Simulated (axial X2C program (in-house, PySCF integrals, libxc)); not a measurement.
# Ω levels of CfO from open-shell CI on f10 s0

Calculated with an in-house all-electron X2C program for linear molecules (integrals from PySCF): two-component X2C with atomic mean-field Coulomb and Gaunt terms, basis Cf dyall-v3z, O dyall-av3z (cores contracted in-house). Orbitals come from Hartree–Fock averaged over the configuration Cf f10 s0; CI then distributes these electrons over the f, s shells of Cf.

R = 1.878 Å (near the minimum of the configuration average).

Lowest levels of this model:

```csv
Ω,energy (cm⁻¹),g∥,μ (D),configuration
7,0,17.22,-8.00,98% f10
8,481,19.69,-8.28,99% f10
6,816,14.62,-8.10,99% f10
5,1359,12.15,-8.19,100% f10
0,1390,0.00,-8.15,100% f10
1,1424,2.51,-8.16,100% f10
2,1516,4.97,-8.19,99% f10
4,1596,9.75,-8.24,100% f10
3,1611,7.38,-8.23,100% f10
7,8435,16.27,-8.11,99% f10
6,8931,14.18,-8.07,99% f10
5,9276,11.53,-8.08,99% f10
4,9550,9.13,-8.08,99% f10
3,9644,6.90,-8.07,99% f10
2,9711,4.71,-8.10,99% f10
1,9769,2.41,-8.11,100% f10
0,9789,0.00,-8.11,100% f10
3,12177,6.93,-7.72,94% f10 + 6% f9 s1
6,12209,13.14,-8.06,97% f10
5,12359,12.17,-7.51,97% f10
4,12378,9.23,-7.80,95% f10
2,12606,4.21,-7.81,96% f10
1,12692,1.61,-7.87,97% f10
0,12727,0.00,-7.93,97% f10
4,13097,9.16,-7.83,98% f10
5,13156,10.74,-8.45,99% f10
3,13337,6.86,-7.94,98% f10
2,13413,5.17,-7.91,97% f10
0,13532,0.00,-8.03,99% f10
1,13636,3.22,-8.07,99% f10
```

g∥ is the magnitude of 2⟨Lz + ge Sz⟩ for the +Ω component. μ is positive if the O end is positive.

From Ω and g∥ of the lowest level, whose 2⟨Lz + ge Sz⟩ is positive, find ⟨Sz⟩ and ⟨Lz⟩ (ge = 2.0023).

Ω = ⟨Lz⟩ + ⟨Sz⟩ = 7 and ⟨Lz⟩ + ge⟨Sz⟩ = 8.610, so ⟨Sz⟩ = 1.61 and ⟨Lz⟩ = 5.39.

Occupations of the active spinors in the lowest level by ω, shell by shell in order of energy: -7/2: 0.01; -5/2: 0.96 0.05; -3/2: 0.93 0.08; -1/2: 0.98 0.95 0.02; 1/2: 0.83 0.21 0.00; 3/2: 1.00 1.00; 5/2: 1.00 1.00; 7/2: 1.00. The leading determinant has weight 0.71 among 173.

This point took 5.4 s on 1 thread of Arm Neoverse N1, on a shared host.

Dynamic correlation is missing, so gaps between terms are too wide and other configurations may lie lower; the lowest level listed is that of this model, not necessarily the ground state. At most 4 roots were kept for each Ω > 0 (twice that for Ω = 0) within 2.2 eV of the lowest, so higher up levels can be missing between those listed; levels with Ω > 0 are doubly degenerate and listed once, Ω = 0 levels singly. States that fill the shells left empty in the average are placed too high.
